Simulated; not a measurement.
Reaction (formal exchange of groups at a B–O bond): `CBO[SiH2]F` + `B1C=C1` → `CBC1=CB1` + `O[SiH2]F`

Program: an electronic-structure code. Geometries: PBE0-D4/def2-TZVP. ΔE: electronic, gas phase. CBS: MP2 limit from def2 TZ/QZ plus the TZ coupled-cluster correction, frozen cores. This one scheme is used for every species. Functionals use def2-TZVPP. B3LYP here is the variant with VWN-RPA as its local correlation; programs differ in this. One conformer a species, not always the lowest.

```json
{"level": "PBE-D4", "ΔE (kJ/mol)": "69.6", "difference from CCSD(T)/CBS": "-16.2"}
{"level": "r2SCAN-D4", "ΔE (kJ/mol)": "77.0", "difference from CCSD(T)/CBS": "-8.8"}
{"level": "PBE0-D4", "ΔE (kJ/mol)": "76.5", "difference from CCSD(T)/CBS": "-9.3"}
{"level": "ωB97X-V", "ΔE (kJ/mol)": "86.3", "difference from CCSD(T)/CBS": "0.5"}
{"level": "r2SCAN", "ΔE (kJ/mol)": "77.1", "difference from CCSD(T)/CBS": "-8.7"}
{"level": "PBE0", "ΔE (kJ/mol)": "76.8", "difference from CCSD(T)/CBS": "-9.0"}
{"level": "B3LYP", "ΔE (kJ/mol)": "83.6", "difference from CCSD(T)/CBS": "-2.2"}
{"level": "MP2/def2-TZVPP", "ΔE (kJ/mol)": "84.9", "difference from CCSD(T)/CBS": "-0.9"}
{"level": "HF/def2-QZVPP", "ΔE (kJ/mol)": "103.9", "difference from CCSD(T)/CBS": "18.1"}
{"level": "MP2/CBS(def2)", "ΔE (kJ/mol)": "83.1", "difference from CCSD(T)/CBS": "-2.7"}
{"level": "CCSD(T)/CBS", "ΔE (kJ/mol)": "85.8", "difference from CCSD(T)/CBS": "0"}
```

Largest T1 diagnostic among the species: 0.012.

From PBE to PBE0 (25 % exact exchange), in def2-TZVPP and without D4, ΔE moves by +6.8 kJ/mol. In def2-TZVPP, CCSD(T) changes the Hartree–Fock value by −15.5 kJ/mol (the triples alone add −2.5 kJ/mol) and MP2 changes it by −18.2 kJ/mol.

CCSD(T)/CBS has its own doubt, a few kJ/mol and more with outer-core shells, so smaller differences from it don't rank the levels.

Wall times of runs on species here (6 to 11 atoms): PBE-D4/def2-TZVPP single point (4 runs), 0.9 to 3 s each on 2 to 4 threads; wB97X-V/def2-TZVPP single point (4 runs), 2.6 to 8 s each on 2 to 4 threads; PBE0-D4/def2-TZVP relaxation (4 runs), 4.5 to 43 s each on 2 to 4 threads; CCSD(T)/def2-QZVPP single point, 4.5 min on 2 threads. They ran on various AMD EPYC and Arm Neoverse processors (where recorded). Some hosts were shared with other jobs. The program was a development build.
